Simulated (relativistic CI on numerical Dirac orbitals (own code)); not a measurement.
**Rg LXXVII: q coefficients and field-shift factors**

Computed by Dirac-Coulomb-Breit CI, separate exchange-only KLI orbitals for each configuration, derivatives by finite differences, unscaled Slater integrals, QED left out (own radial code, finite nucleus).

Configurations in the expansion (outside the closed core [Ar] 3d10): 4s2 4p5, 4s2 4p4 4d, 4s 4p6, 4s2 4p4 4f, 4s 4p5 4d, 4s 4p5 4f. Double excitations out of closed p, d and f shells are left out; levels of such configurations are missing from the list, as are those of other unlisted configurations, and high levels can miss mixing partners.

With x = (α/α₀)² − 1 an excitation energy changes as ω = ω₀ + qx; K = 2q/ω₀ is the relative enhancement. Terms are leading LS components, so labels can repeat. The field-shift factor is F = δν/δ⟨r²⟩ for the transition from the lowest level.

Lowest level 4s2 4p5 2P°_3/2.

```csv
Level,ω₀ (cm⁻¹),q (cm⁻¹),K,F (GHz/fm²)
4s2 4p4 4d 2D_3/2,2350826,232300,0.198,452
4s2 4p4 4d 4D_5/2,2404322,241600,0.201,452
4s2 4p4 4d 4P_1/2,2410159,241500,0.2,414
4s2 4p4 4d 2F_7/2,2416958,229900,0.19,443
4s2 4p4 4d 2D_3/2,2550905,242700,0.19,459
4s2 4p4 4d 2F_7/2,3641872,1.586e+06,0.871,794
4s2 4p4 4d 4F_9/2,3652420,1.584e+06,0.868,789
4s2 4p4 4d 2P_1/2,3733678,1.605e+06,0.86,666
4s2 4p4 4d 2D_5/2,3850235,1.594e+06,0.828,821
4s2 4p4 4d 2P_3/2,3941468,1.61e+06,0.817,801
4s2 4p4 4d 2D_5/2,3990745,1.614e+06,0.809,772
4s2 4p4 4f 2F°_5/2,6400294,1.619e+06,0.506,1150
4s2 4p4 4f 4D°_3/2,6429110,1.62e+06,0.504,1160
```

At this charge energies of transitions that change n are usually good to better than 1 %, and those within a shell (Δn = 0) to a few per cent.
